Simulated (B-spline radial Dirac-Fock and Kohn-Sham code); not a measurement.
Es: non-radiative channels of the M1 vacancy

System: neutral einsteinium, configuration [Rn] 5f9 6d2 7s2 (not the ground configuration).

These are calculated numbers from a radial atomic solver; the model is a relativistic independent-particle model: LDA orbitals of the hole state, radiative multipoles to third order, Auger rates from the Coulomb interaction with a continuum orbital, Dirac-Fock energies. Kinetic energies are configuration averages from the vacuum level; the two-hole energies are estimated from single-hole states.

| transition | kinetic energy (eV) | width (meV) | share (%) |
| --- | --- | --- | --- |
| M1-M2O2 | 23.67 | 375 | 1.9 |
| M1-M2O3 | 115.1 | 408 | 2.0 |
| M1-M2O5 | 252.8 | 299 | 1.5 |
| M1-M3N3 | 317.7 | 623 | 3.1 |
| M1-M4N1 | 411.4 | 552 | 2.7 |
| M1-M5N1 | 660.1 | 740 | 3.7 |
| M1-M3N5 | 686.6 | 532 | 2.6 |
| M1-M3N6 | 1089.7 | 4310 | 21.3 |
| M1-M3N7 | 1108.4 | 5100 | 25.3 |
| M1-M5N3 | 1214.6 | 264 | 1.3 |
| M1-M5N4 | 1519.0 | 249 | 1.2 |
| M1-M5N5 | 1585.2 | 326 | 1.6 |
| M1-M3O6 | 1685.5 | 256 | 1.3 |
| M1-M3O7 | 1687.7 | 294 | 1.5 |
| M1-M5N6 | 1987.9 | 263 | 1.3 |
| M1-M5N7 | 2007.6 | 377 | 1.9 |

Coster-Kronig rates are the weakest part of this model and often come out 1.5 to 2.5 times too large. The listed channels hold 74 % of the non-radiative rate. Summed by principal shells, of 20.2 eV in all: MMN 72.6 %, MMO 16.4 %, MNN 6.6 %, MNO 2.0 %, MMP 1.9 %, MNP 0.2 %.
